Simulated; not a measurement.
Reactions of CH6FGeNSi (`N=C[SiH2][GeH2][F]`).

Gas-phase electronic energies from the program, PBE0-D4/def2-TZVP geometries. CBS: MP2 limit from def2 TZ/QZ plus the TZ coupled-cluster correction, frozen cores. This one scheme is used for every species. Functionals use def2-TZVPP. B3LYP here is the variant with VWN-RPA as its local correlation; programs differ in this. For Ge outer-core shells are correlated without core-valence functions, which leaves a few kJ/mol of doubt a bond. Scalar relativity is left out up to krypton. Each species was taken in one conformer, which may not be the lowest.

```json
{"reaction": "`N=C[SiH2][GeH2][F]` + H–F → `N=C[SiH2]F` + `[F][GeH3]`", "CCSD(T)/CBS(def2) (kJ/mol)": "-116"}
{"reaction": "`N=C[SiH2][GeH2][F]` + `[NH2][GeH3]` → `[F][GeH2][NH][GeH3]` + `N=C[SiH3]`", "CCSD(T)/CBS(def2) (kJ/mol)": "?"}
{"reaction": "`N=C[SiH2][GeH2][F]` → `[GeH2]` + `N=C[SiH2]F`", "CCSD(T)/CBS(def2) (kJ/mol)": "101"}
{"reaction": "`N=C[SiH2][GeH2][F]` → `N[C]1(F)[SiH2][GeH2]1`", "CCSD(T)/CBS(def2) (kJ/mol)": "173"}
{"reaction": "`N=C[SiH2][GeH2][F]` + `NBCl` → `[F][GeH2][SiH2]Cl` + `N=CBN`", "CCSD(T)/CBS(def2) (kJ/mol)": "-14"}
{"reaction": "`N=C[SiH2][GeH2][F]` → `F[SiH]1C[N]1[GeH3]`", "CCSD(T)/CBS(def2) (kJ/mol)": "-93"}
{"reaction": "`N=C[SiH2][GeH2][F]` + H₂O → `N=C[SiH2]O` + `[F][GeH3]`", "CCSD(T)/CBS(def2) (kJ/mol)": "-84"}
{"reaction": "`N=C[SiH2][GeH2][F]` + `N[SiH2][S][GeH3]` → `N=C[SiH2][SiH2]N` + `[F][GeH2][S][GeH3]`", "CCSD(T)/CBS(def2) (kJ/mol)": "?"}
```

(1) Fill in the missing values. (An estimate is asked.)

Largest T1 diagnostic: 0.013, for `N[C]1(F)[SiH2][GeH2]1`.

## Answers

(1) Computed: `N=C[SiH2][GeH2][F]` + `[NH2][GeH3]` → `[F][GeH2][NH][GeH3]` + `N=C[SiH3]`: -23.6 kJ/mol; `N=C[SiH2][GeH2][F]` + `N[SiH2][S][GeH3]` → `N=C[SiH2][SiH2]N` + `[F][GeH2][S][GeH3]`: +19.5 kJ/mol.

Wall times of runs on species here (2 to 13 atoms): PBE0-D4/def2-TZVPP single point (18 runs), 0.15 to 11 s each on 2 to 4 threads; PBE0-D4/def2-TZVP vibrational analysis (16 runs), 0.8 s to 6.4 min each on 2 to 4 threads, plus one NVIDIA H100 GPU for one of the runs. They ran on various AMD EPYC, Arm Neoverse and Intel Xeon processors (where recorded). Some hosts and some GPUs were shared, so the times are rough. The program was a development build.
